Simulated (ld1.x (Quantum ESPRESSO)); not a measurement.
Cutoff test, rhenium (Re), ultrasoft

rhenium, ultrasoft, made with ld1.x (Quantum ESPRESSO) 7.5 (LDA (PZ), scalar-relativistic). Core [Xe], reference 4f14 5d5 6s1.75 6p0 (charge +0.25). Waves: 6s (bound): rcut 2.30, rcutus 2.60 bohr; 6s channel at 0.5 Ry: rcut 2.30, rcutus 2.60 bohr; 6p (bound, empty): rcut 2.30, rcutus 2.85 bohr; 6p channel at 3.55 Ry: rcut 2.30, rcutus 2.85 bohr; 5d (bound): rcut 1.15, rcutus 1.55 bohr; 5d channel at -0.2 Ry: rcut 1.15, rcutus 1.55 bohr; 4f (bound): rcut 0.70, rcutus 0.80 bohr; 4f channel at -0.3 Ry: rcut 0.70, rcutus 0.80 bohr. Local part: all-electron potential smoothed inside 2.10 bohr (lloc = -1). Core correction: Bessel-smoothed model core inside 0.85 bohr. Augmentation charge: built from norm-conserving waves at rcut, not smoothed further.

The pseudo-atom Hamiltonian at the reference potential is diagonalised in spherical Bessel functions j_l(qr) that vanish at 20 bohr, with q² up to the cutoff. All-electron valence levels (Ry): 6s -0.5732, 6p -0.2040, 5d -0.5427, 4f -3.2666.

Question: How do the lowest levels (Ry) of each channel move with the cutoff, and are there ghosts?

Answer:

```json
{"cutoff (Ry)": "8", "s #1": "-0.5732", "s #2": "-0.0473", "s #3": "0.0575", "p #1": "-0.2048", "d #1": "-0.1694", "f #1": "0.0743", "f #2": "0.1880", "Σ f·Δε (mRy)": "48634.0"}
{"cutoff (Ry)": "18", "s #1": "-0.6797", "s #2": "-0.5732", "s #3": "-0.0473", "p #1": "-0.2050", "d #1": "-0.4404", "f #1": "0.0743", "f #2": "0.1878", "Σ f·Δε (mRy)": "47279.0"}
{"cutoff (Ry)": "35", "s #1": "-0.8385", "s #2": "-0.5732", "s #3": "-0.0473", "p #1": "-0.2050", "d #1": "-0.5384", "f #1": "0.0743", "f #2": "0.1877", "Σ f·Δε (mRy)": "46788.7"}
{"cutoff (Ry)": "55", "s #1": "-0.8407", "s #2": "-0.5732", "s #3": "-0.0473", "p #1": "-0.2050", "d #1": "-0.5425", "f #1": "0.0743", "f #2": "0.1876", "Σ f·Δε (mRy)": "46768.1"}
{"cutoff (Ry)": "90", "s #1": "-0.8407", "s #2": "-0.5732", "s #3": "-0.0473", "p #1": "-0.2050", "d #1": "-0.5427", "f #1": "-0.2537", "f #2": "0.0744", "Σ f·Δε (mRy)": "42175.1"}
{"cutoff (Ry)": "140", "s #1": "-0.8407", "s #2": "-0.5732", "s #3": "-0.0473", "p #1": "-0.2050", "d #1": "-0.5427", "f #1": "-2.8170", "f #2": "0.0743", "Σ f·Δε (mRy)": "6288.6"}
{"cutoff (Ry)": "230", "s #1": "-0.8407", "s #2": "-0.5732", "s #3": "-0.0473", "p #1": "-0.2050", "d #1": "-0.5427", "f #1": "-3.2614", "f #2": "0.0743", "Σ f·Δε (mRy)": "66.4"}
{"cutoff (Ry)": "400", "s #1": "-0.8407", "s #2": "-0.5732", "s #3": "-0.0473", "p #1": "-0.2050", "d #1": "-0.5427", "f #1": "-3.2662", "f #2": "0.0743", "Σ f·Δε (mRy)": "0.0"}
```

Result: ghost state, extra bound levels that the all-electron valence spectrum of the same l lacks: s at -11.4 eV (a true bound ghost makes a file unfit for plane-wave use); 10 mRy is reached at over 300 Ry and 1 mRy at over 300 Ry.

Test run stopped at test 1 of 9 (negative rho).

Timing: the calculation behind this took 4 s of wall time on one thread (processor not recorded).
